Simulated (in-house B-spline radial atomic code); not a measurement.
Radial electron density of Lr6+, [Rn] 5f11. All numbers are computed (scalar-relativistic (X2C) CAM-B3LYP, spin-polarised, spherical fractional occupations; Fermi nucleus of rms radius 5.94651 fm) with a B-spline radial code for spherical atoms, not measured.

Caution: exact exchange at fractional occupations of open shells leaves self-interaction of up to several eV.

One-electron X2C: radii and densities carry no picture-change correction, so inner-shell <1/r> comes out high (for 1s by about 2 % at Z = 33, 5 % at 54, 10 % at 75, 30 % at 118) and <r> low.

Columns: r (bohr), 4πr²n(r) (electrons per bohr), bar.

```
0.000194    13.42 ###
0.000241    17.23 ####
0.000299    21.84 #####
 0.00037    27.36 ######
0.000459    34.11 #######
0.000569    42.17 #########
0.000706    51.79 ###########
0.000876    63.07 #############
 0.00109    76.25 ################
 0.00135    90.79 ###################
 0.00167    106.6 ######################
 0.00207    123.2 ##########################
 0.00257    139.8 #############################
 0.00318    154.5 ################################
 0.00395      166 ###################################
  0.0049    172.1 ####################################
 0.00607    171.3 ####################################
 0.00753    163.4 ##################################
 0.00934    150.7 ################################
  0.0116    138.1 #############################
  0.0144    133.3 ############################
  0.0178    142.5 ##############################
  0.0221    166.6 ###################################
  0.0274    195.1 #########################################
   0.034    210.4 ############################################
  0.0421    200.3 ##########################################
  0.0522    174.8 #####################################
  0.0647    164.3 ##################################
  0.0803    184.7 #######################################
  0.0996    205.9 ###########################################
   0.123    186.8 #######################################
   0.153    143.9 ##############################
    0.19    136.6 #############################
   0.235    155.1 ################################
   0.292    136.3 #############################
   0.362     85.4 ##################
   0.449    58.62 ############
   0.557    57.25 ############
    0.69    49.53 ##########
   0.856    34.42 #######
    1.06    22.74 #####
    1.32    13.78 ###
    1.63    6.597 #
    2.02    2.079 
    2.51   0.3821 
    3.11  0.03805 
    3.86 0.001618 
    4.79 2.597e-05
```

On this grid the curve has 4 maxima, near 0.0049, 0.034, 0.0996, 0.235 bohr.

The 5f up radial function P(r) = rR(r), positive near the nucleus:

| r (bohr) | P |
| --- | --- |
| 0.0144 | 0.001198 |
| 0.0221 | 0.005122 |
| 0.034 | 0.02036 |
| 0.0522 | 0.07101 |
| 0.0803 | 0.2062 |
| 0.123 | 0.4486 |
| 0.19 | 0.6332 |
| 0.292 | 0.3258 |
| 0.449 | -0.5403 |
| 0.69 | -1.145 |
| 1.06 | -0.9212 |
| 1.63 | -0.3852 |
| 2.51 | -0.07499 |
| 3.86 | -0.004575 |

Cost: the run behind this took 3.5 s (wall time) on one thread (processor not recorded).
